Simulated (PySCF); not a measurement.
# Nuclear quadrupole coupling in `CCP1(=N)CCC(=O)CC1`

Compound: C₇H₁₄NOP.
Structure used (GFN2-xTB), in Å, numbered top down from 1:
```xyz
24
C7H14NOP angstrom
C     -3.059   -0.386    0.234
C     -2.026    0.708    0.010
P     -0.406   -0.065   -0.474
N     -0.343   -1.146   -1.591
C      0.731    1.404   -0.584
C      2.145    0.835   -0.716
C      2.527    0.080    0.538
O      3.396    0.458    1.283
C      1.726   -1.177    0.790
C      0.252   -0.849    1.035
H     -2.822   -0.963    1.125
H     -3.064   -1.066   -0.617
H     -4.056    0.035    0.350
H     -2.329    1.355   -0.820
H     -1.903    1.330    0.898
H     -0.701   -0.872   -2.495
H      0.648    2.043    0.296
H      0.480    1.997   -1.468
H      2.160    0.140   -1.561
H      2.871    1.633   -0.889
H      1.785   -1.817   -0.093
H      2.149   -1.702    1.649
H      0.134   -0.185    1.895
H     -0.307   -1.771    1.212
```

Field gradients from the PBE0/pcSseg-1 density (PySCF, non-relativistic), principal values in atomic units, ordered |Vxx| ≤ |Vyy| ≤ |Vzz|:

```
atom      Vxx      Vyy      Vzz
  N4  -0.0816  -0.5618   0.6434
  O8   0.4995   1.5643  -2.0638
```

Problem. Find the asymmetry η = (Vxx − Vyy)/Vzz and the couplings χ = eQV/h (234.96 MHz × Q in barn × V in au), with Q(14N) = 0.02044 b, Q(17O) = −0.0256 b.

Solution. 
```csv
atom,environment,nucleus,η,χzz (MHz),χxx (MHz),χyy (MHz)
N4,nitrogen bonded to P and H,14N,0.75,3.090,-0.392,-2.698
O8,ketone oxygen,17O,0.52,12.41,-3.00,-9.41
```

Problem. What is Vzz at O8 in SI units (1 au = 9.71736 × 10²¹ V/m²)?

Solution. -2.0638 au = -20.055 × 10²¹ V/m².

Problem. And the gradient at the other heavy atoms, for which no coupling is worked out here?

Solution. 
| atom | environment | Vzz (au) | η |
| --- | --- | --- | --- |
| C1 | methyl carbon | 0.099 | 0.34 |
| C2 | sp3 carbon bound to phosphorus | 0.039 | 0.86 |
| P3 | phosphorus bonded to 3 C and N | -0.464 | 0.22 |
| C5 | sp3 carbon bound to phosphorus | 0.056 | 0.71 |
| C6 | sp3 carbon next to a carbonyl | -0.094 | 0.76 |
| C7 | ketone carbonyl carbon | 0.568 | 0.02 |
| C9 | sp3 carbon next to a carbonyl | -0.109 | 0.79 |
| C10 | sp3 carbon bound to phosphorus | -0.065 | 0.89 |

Problem. What couplings would deuterons (Q(2H) = 0.00286 b) have in place of the hydrogens, at this geometry?

Solution. 
| atom | bonded to | bond length (Å) | Vzz (au) | η | χzz (kHz) |
| --- | --- | --- | --- | --- | --- |
| H11 | C1 | 1.088 | 0.3134 | 0.03 | 211 |
| H12 | C1 | 1.089 | 0.3053 | 0.03 | 205 |
| H13 | C1 | 1.088 | 0.3148 | 0.02 | 212 |
| H14 | C2 | 1.095 | 0.3010 | 0.01 | 202 |
| H15 | C2 | 1.091 | 0.3094 | 0.01 | 208 |
| H16 | N4 | 1.010 | 0.4369 | 0.07 | 294 |
| H17 | C5 | 1.091 | 0.3070 | 0.02 | 206 |
| H18 | C5 | 1.094 | 0.3040 | 0.02 | 204 |
| H19 | C6 | 1.094 | 0.2913 | 0.03 | 196 |
| H20 | C6 | 1.092 | 0.3005 | 0.02 | 202 |
| H21 | C9 | 1.092 | 0.2930 | 0.03 | 197 |
| H22 | C9 | 1.093 | 0.2999 | 0.02 | 202 |
| H23 | C10 | 1.093 | 0.3026 | 0.01 | 203 |
| H24 | C10 | 1.092 | 0.3045 | 0.03 | 205 |

Geometry: GFN2-xTB, one conformer, isolated molecule. GFN2-xTB bond lengths can be off by several hundredths of an ångström, more for odd bonds, and the gradients follow them. With so small a basis the couplings can be 20 % off.

The run behind these numbers computed NMR shieldings as well. Hardware: one thread of an Arm Neoverse V1, shared host with 64 logical CPUs at a one-minute load of 24. Cost: 61 s, 1.1 GiB resident at most.
